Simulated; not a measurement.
Computed order of ionisation of dubnium. At each step one electron was removed from each of the four highest sub-shells of the ion before, moves of one valence electron (up to charge 6) and the configuration listed by NIST were tried, and the lowest configuration was kept. Level of theory: Dirac Kohn-Sham, relativistic LDA (MacDonald-Vosko exchange, VWN5 correlation), spin-unpolarised, spherical densities, finite nucleus; Fermi nuclear charge, rms radius of each element as measured or else 0.836 A^(1/3) + 0.57 fm (a radial shooting solver on a logarithmic mesh with Libxc functionals). Sub-shells are occupied by j as written (lower j first in brackets).

| species | lowest configuration found | NIST configuration | margin to the next tried (eV) | IE (eV) | NIST IE (eV) | kind |
|---|---|---|---|---|---|---|
| Db28+ | [Xe] 4f14 5d(3/2: 4, 5/2: 5) | same | 24.980 | 874.05 | 872 | theory |
| Db29+ | [Xe] 4f14 5d(3/2: 4, 5/2: 4) | same | 25.445 | 910.93 | 908 | theory |
| Db30+ | [Xe] 4f14 5d(3/2: 4, 5/2: 3) | same | 25.916 | 948.17 | 948 | theory |
| Db31+ | [Xe] 4f14 5d(3/2: 4, 5/2: 2) | same | 26.390 | 985.77 | 985 | theory |
| Db32+ | [Xe] 4f14 5d(3/2: 4, 5/2: 1) | same | 26.870 | 1023.7 | 1022 | theory |
| Db33+ | [Xe] 4f14 5d(3/2: 4, 5/2: 0) | same | 27.355 | 1089.9 | 1089 | theory |
| Db34+ | [Xe] 4f14 5d(3/2: 3, 5/2: 0) | same | 141.05 | 1129.5 | 1126 | theory |
| Db35+ | [Xe] 4f14 5d(3/2: 2, 5/2: 0) | same | 141.57 | 1169.5 | 1168 | theory |
| Db36+ | [Xe] 4f14 5d(3/2: 1, 5/2: 0) | same | 142.08 | 1209.7 | 1207 | theory |
| Db37+ | [Xe] 4f14 | - | 142.56 | 1393.4 | - |  |
| Db38+ | [Kr] 4d10 4f14 5s2 5p(1/2: 2, 3/2: 3) | - | 169.08 | 1435.1 | - |  |
| Db39+ | [Kr] 4d10 4f14 5s2 5p(1/2: 2, 3/2: 2) | - | 171.28 | 1477.1 | - |  |

Reference values: NIST Atomic Spectra Database (exp. = measured, semi-emp. = semi-empirical, theory = theoretical value adopted there). Spin polarisation and multiplet splitting are left out, so open shells lie too high by an amount that depends on their filling.

Beside tabulated values, note that spin-unpolarised runs miss the spin-polarisation part of the exchange energy of open shells.

Time and hardware: 13 timed runs behind this needed 0.17 to 0.2 s of wall time each (median 0.19 s), on one thread (processor not recorded).
